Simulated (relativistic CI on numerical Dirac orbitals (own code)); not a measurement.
Computed by Dirac-Coulomb-Breit CI, separate exchange-only KLI orbitals for each configuration, model QED (radiative potential, 1s self-energy scaled to tabulated hydrogen-like ionisation energies), unscaled Slater integrals (own radial code, finite nucleus).

Configurations in the expansion (outside the closed core [Kr] 4d10 4f14): 5s2.5p6.5d2, 5s2.5p6.5d.5f, 5s2.5p5.5d3, 5s2.5p6.5d.6s, 5s2.5p6.5d.5g, 5s.5p6.5d3, 5s2.5p5.5d2.5f, 5s2.5p6.5d.6p, 5s2.5p6.5f.6s, 5s2.5p5.5d2.5g, 5s.5p6.5d2.5f, 5s2.5p6.6s.6p, 5s2.5p6.5d.6d, 5s2.5p5.5d2.6s, 5s2.5p6.5f.5g, 5s.5p6.5d2.5g, 5s2.5p6.5d.6f, 5s2.5p6.5d.7s, 5s2.5p5.5d2.6p, 5s2.5p6.5g.6p, 5s2.5p6.5f2, 5s2.5p5.5f3, 5s2.5p6.6s2, 5s2.5p5.5f.6s2, 5s2.5p6.5g2, 5s2.5p5.5f.5g2, 5p6.5d4, 5p5.5d5, 5p5.5d4.5f, 5s2.5p6.5f.6p, 5s2.5p5.5f2.6p, 5s2.5p6.6p2, 5s2.5p5.5f.6p2, 5s2.5p6.5g.6s, 5s2.5p5.5f.5g.6s. Double excitations out of closed p, d and f shells are left out; levels of such configurations are missing from the list, as are those of other unlisted configurations, and high levels can miss mixing partners. These lack a partner that the ground configuration has and come out too high: 5s2.5p5.5d2.5g, 5s.5p6.5d2.5f, 5s2.5p5.5d2.6s, 5s.5p6.5d2.5g, 5s2.5p5.5d2.6p.

At this charge energies of transitions that change n are usually good to better than 1 %, and those within a shell (Δn = 0) to a few per cent. Terms inside the open d or f shell come out 10 to 20 % too wide with unscaled integrals.

Outline of the computed level scheme of Bk XXVIII. Lowest level of each configuration: 5s2.5p6.5d2 3F_2 at 0.000 eV; 5s2.5p5.5d3 3D°_2 at 116.047 eV.

Some strong electric-dipole decays among the lowest 45 levels: 5s2.5p5.5d3 3F°_2 → 5s2.5p6.5d2 3F_2 (3.3e+11 s⁻¹); 5s2.5p5.5d3 3P°_1 → 5s2.5p6.5d2 3F_2 (2.8e+11 s⁻¹); 5s2.5p5.5d3 3D°_1 → 5s2.5p6.5d2 3F_2 (1.9e+11 s⁻¹); 5s2.5p5.5d3 3G°_3 → 5s2.5p6.5d2 3F_2 (1.8e+11 s⁻¹); 5s2.5p5.5d3 3P°_1 → 5s2.5p6.5d2 3F_2 (1.8e+11 s⁻¹); 5s2.5p5.5d3 3P°_1 → 5s2.5p6.5d2 3P_0 (1.7e+11 s⁻¹); 5s2.5p5.5d3 3D°_1 → 5s2.5p6.5d2 3P_0 (6.7e+10 s⁻¹); 5s2.5p5.5d3 3D°_3 → 5s2.5p6.5d2 3F_2 (1.6e+10 s⁻¹).

LS names give the leading component of a level, which can be under half, so a name can repeat, a term be missing and a line seem to break the LS rules.

Run time: the calculation behind this took 10 s of wall time on one thread of Arm Neoverse V2. The host was shared, so the time is rough.
